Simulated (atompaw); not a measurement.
Building the PAW (atompaw) potential for F (PBE, scalar-relativistic).

atompaw 4.2.0.5 was run on this input:

```
F 9
GGA-PBE scalarrelativistic loggrid 1500 logderivrange -4 5 226
2 2 0 0 0 0
2 0 1.75
2 1 5.25
0 0 0
c
v
v
1
1.55 1.50 1.35 1.40
y
-1.9
n
y
0.15
n
custom rrkj gramschmidtortho sinc
2 0.5 troulliermartins
0.65
0.65
1.55
1.55
PWSCFOUT
UPFDX 0.0125d0 UPFXMIN -7.d0 UPFZMESH 9.d0
END
```

Command:

```bash
atompaw < F.input > F.log
```

Resulting log (summary file):

```
Completed calculations for F (AE)

 Exchange-correlation type: GGA, Perdew-Burke-Ernzerhof

 Radial integration grid is logarithmic
 r0 =   8.4897475E-04 h =   7.6407728E-03   n =      1500 rmax =   8.0000000E+01

 Scalar relativistic calculation

 AEatom converged in  30 iterations
   nz     =   9.00
   delta  =       3.020485187889E-17

 All Electron Orbital energies:
  n  l      occupancy      energy
  1  0      2.0000000E+00 -4.8768879E+01
  2  0      1.7500000E+00 -2.2065609E+00
  2  1      5.2500000E+00 -8.2472371E-01

 Total energy
   Total                    :     -199.14341018628218

 ---
 Completed calculations for F (SC)

 Exchange-correlation type: GGA, Perdew-Burke-Ernzerhof

 Radial integration grid is logarithmic
 r0 =   8.4897475E-04 h =   7.6407728E-03   n =      1500 rmax =   8.0000000E+01

 Scalar relativistic calculation

 SCatom converged in   1 iterations
   nz     =   9.00
   delta  =       2.451281423178E-17

 Valence Electron Orbital energies:
  n  l      occupancy      energy
   2  0      1.7500000E+00 -2.2065609E+00
   2  1      5.2500000E+00 -8.2472371E-01

 Total energy
   Total                    :     -199.14341018373960
   Valence                  :      -58.73135329439686

 PAW parameters:
       lmax =            1
         rc =    1.5509245796121587
        irc =          984
   rc_shape =    1.5042150134942220
    rc_vloc =    1.3515291219388417
    rc_core =    1.4041948012718644
   Vloc: Norm-conserving Troullier-Martins with l= 2;e=   5.0000E-01
   Projector type: RRKJ pseudization + Gram-Schmidt ortho.
   Sinc^2 compensation charge shape zeroed at   1.5042E+00

 Number of basis functions     4
 No.   n  nodes  l      Energy         Cp coeff         Occ
  1    2    1    0   -0.2206561E+01  0.1000000E+01  0.1750000E+01
  2  999    2    0   -0.1900000E+01  0.3868640E-04  0.0000000E+00
  3    2    0    1   -0.8247237E+00  0.1000000E+01  0.5250000E+01
  4  999    1    1    0.1500000E+00  0.9768719E-01  0.0000000E+00

 Eigenvalues of overlap operator (in the basis of projectors):
    1        5.96684414E-02
    2        3.80750405E-01
    3        3.17125933E+00
    4        5.22137149E+00

 Orbital leakage outside PAW augmentation regions
   orb  is_core?  %out_of_sphere
   1 0    T           0.00
   2 0    F          11.82
   2 1    F          19.66

 Summary of PAW energies
   Total valence energy     :    -58.73137705078173
   Smooth energy            :      8.13920760539403
   One center               :    -66.87058465617577
   Smooth kinetic           :     16.23485964770437
   Vloc energy              :     -6.22748381821121
   Smooth exch-corr         :     -5.63883129224021
   One-center xc            :    -14.74864805047729
```

The run took about 1.9 s on one core of a shared server CPU.
